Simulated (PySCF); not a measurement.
Computed magnetic data of one metal complex (SC-NEVPT2 in the d shell, PySCF, with spin-orbit coupling):

| T / K | χT / cm³ K mol⁻¹ | μeff / μB |
| --- | --- | --- |
| 2 | 0.353 | 1.68 |
| 5 | 0.354 | 1.68 |
| 10 | 0.354 | 1.68 |
| 20 | 0.356 | 1.69 |
| 30 | 0.357 | 1.69 |
| 50 | 0.360 | 1.70 |
| 75 | 0.363 | 1.71 |
| 100 | 0.367 | 1.71 |
| 150 | 0.374 | 1.73 |
| 200 | 0.381 | 1.75 |
| 250 | 0.388 | 1.76 |
| 300 | 0.395 | 1.78 |

Powder magnetisation at 2 K: 0.16 μB at 0.5 T, 0.30 μB at 1 T, 0.56 μB at 2 T, 0.73 μB at 3 T, 0.90 μB at 5 T, 0.95 μB at 7 T.

Which of these complexes, all computed at model or optimised geometries, gave the data?
A. [TiBr4]- (d1, tetrahedral)
B. [CrF6]- (d1, octahedral)
C. [Cu(NCO)4]2- (d9, tetrahedral)
D. [Cu(NH3)6]2+ (d9, octahedral)

A. [TiBr4]- (d1, tetrahedral) has NEVPT2: 2S+1 = 2, 1.78 μB at 300 K, 1.68 μB at 10 K, 0.95 μB at 7 T. The others: [Cu(NCO)4]2- (d9, tetrahedral) has NEVPT2: 2S+1 = 2, 2.08 μB at 300 K, 2.01 μB at 10 K, 1.15 μB at 7 T; [CrF6]- (d1, octahedral) has NEVPT2: 2S+1 = 2, 1.55 μB at 300 K, 0.31 μB at 10 K, 0.02 μB at 7 T; [Cu(NH3)6]2+ (d9, octahedral) has NEVPT2: 2S+1 = 2, 2.02 μB at 300 K, 1.96 μB at 10 K, 1.09 μB at 7 T.

The d shell alone is too small an active space for [CrF6]- (an active orbital has only 0.65 squared overlap with the free ion's shell): its levels, fitted parameters, g values and moments show what this model gives and aren't sound predictions.

On [TiBr4]-: The ground state is orbitally degenerate in this regular structure, which would distort (Jahn–Teller), so its moment is that of the undistorted model.

Run times: 4 timed runs behind this (inputs of 5 to 25 atoms) needed 16 to 55 s of wall time each, on one thread of various Arm Neoverse processors. The hosts were shared, so the times are rough.
